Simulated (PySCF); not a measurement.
A PySCF script (with the pyscf-properties extension) for the NMR shieldings of SMILES C[Si@]([SiH3])(Br)C#CC[SiH3], C4H11BrSi3, on a GFN2-xTB geometry:

```python
import basis_set_exchange as bse
import numpy as np
from pyscf import gto, dft
from pyscf.prop import nmr

atoms = """
C    -2.518466    1.957027   -0.169938
Si   -1.688043    0.289292    0.215331
Si   -2.604371   -1.555976   -0.846367
Br   -1.898337    0.075857    2.480914
C     0.132301    0.466033   -0.002349
C     1.333984    0.529726   -0.107805
C     2.763550    0.578421   -0.223352
Si    3.544074   -1.093942    0.300813
H    -2.086532    2.761980    0.419609
H    -3.584790    1.927971    0.042518
H    -2.395899    2.211533   -1.218942
H    -1.705884   -1.975900   -1.923015
H    -3.902966   -1.219791   -1.437053
H    -2.789618   -2.676866    0.073704
H     3.033315    0.814953   -1.255323
H     3.145779    1.382020    0.410291
H     3.018597   -2.144316   -0.573002
H     3.201235   -1.360801    1.695084
H     4.992269   -0.957970    0.126584
"""
names = dict.fromkeys(["C", "Si", "Br", "H"], "pcSseg-1")
basis = {el: gto.basis.parse(bse.get_basis(n, elements=[el], fmt="nwchem")) for el, n in names.items()}
mol = gto.M(atom=atoms, basis=basis, charge=0, verbose=0)
mf = dft.RKS(mol, xc="PBE0")
mf.grids.level = 2
mf.grids.alignment = dft.numint.BLKSIZE   # the property module wants whole blocks of grid points
mf.conv_tol = 1e-9
mf.kernel()

calc = nmr.RKS(mf)   # GIAO
C = mf.mo_coeff
Co = C[:, mf.mo_occ > 0]
resp = mf.gen_response(singlet=True, hermi=2)
def vind(x):   # induced exchange potential for any number of trial vectors
    d = np.einsum("pi,xij,qj->xpq", C, 2 * x.reshape(-1, C.shape[1], Co.shape[1]), Co, optimize=True)
    return np.einsum("xpq,pi,qj->xij", resp(d - d.transpose(0, 2, 1)), C, Co, optimize=True).ravel()
mo1, _ = nmr.rhf.solve_mo1(calc, with_cphf=vind)
sigma = calc.kernel(mo1)
for i, s in enumerate(sigma):   # ppm
    w = np.linalg.eigvalsh((s + s.T) / 2)
    print("%2d %-2s iso %8.1f  s11 %8.1f  s22 %8.1f  s33 %8.1f" % (i, mol.atom_pure_symbol(i), w.mean(), *w))
```

Q: What does it print?

A: 
```
 0 C  iso    176.3  s11    165.4  s22    173.1  s33    190.5
 1 Si iso    352.5  s11    302.2  s22    369.3  s33    385.9
 2 Si iso    452.1  s11    429.7  s22    451.2  s33    475.3
 3 Br iso   2531.2  s11   2325.6  s22   2446.0  s33   2822.0
 4 C  iso     99.7  s11      5.5  s22     25.3  s33    268.3
 5 C  iso     67.1  s11    -28.9  s22    -14.5  s33    244.6
 6 C  iso    185.1  s11    174.5  s22    176.7  s33    204.0
 7 Si iso    417.1  s11    389.2  s22    405.6  s33    456.5
 8 H  iso     30.7  s11     26.7  s22     28.9  s33     36.4
 9 H  iso     31.1  s11     27.1  s22     28.7  s33     37.5
10 H  iso     31.3  s11     27.1  s22     28.2  s33     38.6
11 H  iso     28.0  s11     24.3  s22     26.6  s33     33.2
12 H  iso     28.2  s11     24.6  s22     26.3  s33     33.7
13 H  iso     28.1  s11     24.2  s22     27.0  s33     33.0
14 H  iso     29.8  s11     24.2  s22     28.4  s33     36.8
15 H  iso     29.7  s11     24.2  s22     28.5  s33     36.5
16 H  iso     27.7  s11     24.5  s22     26.6  s33     32.0
17 H  iso     27.6  s11     24.3  s22     26.8  s33     31.9
18 H  iso     27.7  s11     24.2  s22     25.1  s33     33.8
```

These numbers come from an equivalent density-fitted implementation of the same equations, which agrees with the script to about 0.01 ppm for H and up to a few tenths of a ppm for heavy atoms, so last digits may differ.

Relativistic effects, spin–orbit coupling among them, are left out; they matter for Br and for the light atoms bonded to it.

Size and cost of the density-fitted run: 236 basis functions, 2.1 min wall time on 1 thread of an Arm Neoverse N1, shared host; peak memory 1.1 GiB.
